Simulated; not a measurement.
A nucleus of charge 15.5 with 15 electrons, configuration [Ne] 3s2 3p3.

All-electron calculation, non-relativistic Kohn-Sham, r2SCAN, spin-polarised, spherical densities, point nucleus; open shells are filled with parallel spins first; meta-GGA in the generalised Kohn-Sham scheme. Program: a radial shooting solver on a logarithmic mesh with Libxc functionals.

Energy parts (hartree):
total: -368.90735
kinetic: 368.44538
electron-nucleus: -875.24249
Hartree: 162.14029
exchange-correlation: -24.25053

Orbitals (lengths in bohr, moments of r in powers of bohr):
\begin{tabular}{lrrr}
orbital & occ. & eigenvalue (hartree) & <r^2> \\ \hline
1s up & 1 & -82.78397 & 0.01360 \\
1s down & 1 & -82.76462 & 0.01359 \\
2s up & 1 & -7.38304 & 0.2957 \\
2s down & 1 & -7.37154 & 0.2956 \\
2p up & 3 & -5.43126 & 0.2679 \\
2p down & 3 & -5.40854 & 0.2676 \\
3s up & 1 & -0.81854 & 3.597 \\
3s down & 1 & -0.66606 & 3.708 \\
3p up & 3 & -0.44555 & 4.977 \\
3p down & 0 & -0.30292 & 5.290 \\
\end{tabular}

The highest occupied level is 3p up at -12.124 eV. Summed over all electrons, <r^2> = 24.46 bohr^2, which gives a Langevin (diamagnetic) susceptibility term of -19.4 x 10^-6 cm^3/mol. Virial ratio -V/T = 2.00125. The spin density at the nucleus is 0.0346 e/bohr^3 (1s -0.3343, 2s 0.3422, 3s 0.0268), a Fermi contact field of 1.82 T. The density falls to 0.001 e/bohr^3 at r = 3.91 bohr.

The calculation behind this took 0.15 s of wall time on one thread (processor not recorded).
